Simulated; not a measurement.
Total energies of Hg(CN)2 (HgC₂N₂) from the program at PBE0-D4/def2-TZVP, gas phase (1 Eh = 27.2114 eV = 2625.5 kJ/mol). The reference geometry is relaxed at B3LYP-D4/def2-SVP.

```
                 state                      geometry  energy (Eh)
      charge 0 singlet                     reference   -339.01070
      charge 1 doublet                     reference   -338.56353
      charge 1 doublet  relaxed at B3LYP-D4/def2-SVP   -338.56435
free Hg atom (singlet)                             –   -153.51485
 free C atom (triplet)                             –    -37.80537
 free N atom (quartet)                             –    -54.54382
```

In the def2 sets Hg takes a core potential; there is no spin–orbit coupling.

Question: Work out the vertical ionisation energy to the doublet.

Answer: E(charge 1 doublet) − E(charge 0 singlet) = -338.56353 − (-339.01070) = 0.44717 Eh = 12.17 eV. For comparison, −ε of the highest occupied level is 10.11 eV at this level, 2.06 eV less.

Question: How much does the charge 1 doublet relax, and what is the adiabatic ionisation energy?

Answer: Relaxation: -338.56353 − (-338.56435) = 0.00082 Eh = 0.02 eV. Adiabatic ionisation energy: 0.44635 Eh = 12.15 eV, without zero-point energy. 

Question: What is the binding energy per atom against free atoms?

Answer: Atoms: 1 × (-153.51485) + 2 × (-37.80537) + 2 × (-54.54382) = -338.21323 Eh. Binding: -338.21323 − (-339.01070) = 0.79747 Eh = 21.70 eV, or 4.34 eV for each of 5 atoms (no zero-point energy, no counterpoise term).

Timing: 3 timed runs behind this (PBE0-D4/def2-TZVP single point; inputs of 5 atoms) took 1.6 to 33 s of wall time each, on 4 threads of Intel Xeon Platinum 8259CL. Launch command: `dft run in.yaml --threads 4 --pin off --events-out ev --progress --plain --max-ram 3916MiB`. The hosts were shared, and the program was a development build.
